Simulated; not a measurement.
Gas-phase electronic energies from the program, PBE0-D4/def2-TZVP geometries. CCSD(T)/CBS adds triple-zeta CCSD(T) − MP2 to the extrapolated MP2 energy (def2 sets, frozen cores). Functionals use def2-TZVPP. B3LYP here is the variant with VWN-RPA as its local correlation; programs differ in this. One conformer a species, not always the lowest.

Reaction (redistribution): `C=C[Si](F)(F)Cl` + `O[SiH](O)[SiH2][SiH3]` → `C=C[Si](F)(F)[SiH3]` + `O[SiH](O)[SiH2]Cl`

| level | ΔE (kJ/mol) | difference from CCSD(T)/CBS |
| --- | --- | --- |
| PBE-D4 | 38.6 | 0.5 |
| r2SCAN-D4 | 42.0 | 3.9 |
| PBE0-D4 | 39.6 | 1.5 |
| B3LYP-D4 | 34.5 | -3.6 |
| ωB97X-V | 36.4 | -1.7 |
| ωB97M-V | 39.5 | 1.4 |
| B2PLYP | 36.1 | -2.0 |
| PBE | 37.5 | -0.6 |
| r2SCAN | 41.7 | 3.6 |
| PBE0 | 38.7 | 0.6 |
| B3LYP | 32.6 | -5.5 |
| HF/def2-TZVPP | 30.2 | -7.9 |
| MP2/def2-TZVPP | 41.8 | 3.7 |
| SCS-MP2/def2-TZVPP | 37.8 | -0.3 |
| CCSD/def2-TZVPP | 39.6 | 1.5 |
| CCSD(T)/def2-TZVPP | 41.4 | 3.3 |
| HF/def2-QZVPP | 29.6 | -8.5 |
| MP2/def2-QZVPP | 39.7 | 1.6 |
| SCS-MP2/def2-QZVPP | 35.8 | -2.3 |
| HF/CBS(def2) | 29.5 | -8.6 |
| MP2/CBS(def2) | 38.5 | 0.4 |
| CCSD/CBS(def2) | 36.3 | -1.8 |
| CCSD(T)/CBS | 38.1 | 0 |

Largest T1 diagnostic among the species: 0.013.

In def2-TZVPP, CCSD(T) changes the Hartree–Fock value by +11.2 kJ/mol (the triples alone add +1.8 kJ/mol) and MP2 changes it by +11.5 kJ/mol.

CCSD(T)/CBS has its own doubt, a few kJ/mol and more with outer-core shells, so smaller differences from it don't rank the levels.

Wall times of runs on species here (9 to 13 atoms): PBE-D4/def2-TZVPP single point (4 runs), 2.5 to 4.2 s each on 2 to 4 threads, plus one NVIDIA H100 GPU for one of the runs; PBE0-D4/def2-TZVP vibrational analysis, 2.5 min on 4 threads. They ran on AMD EPYC 7R13 or Arm Neoverse V1 (where recorded). Some hosts and some GPUs were shared, and the program was a development build.
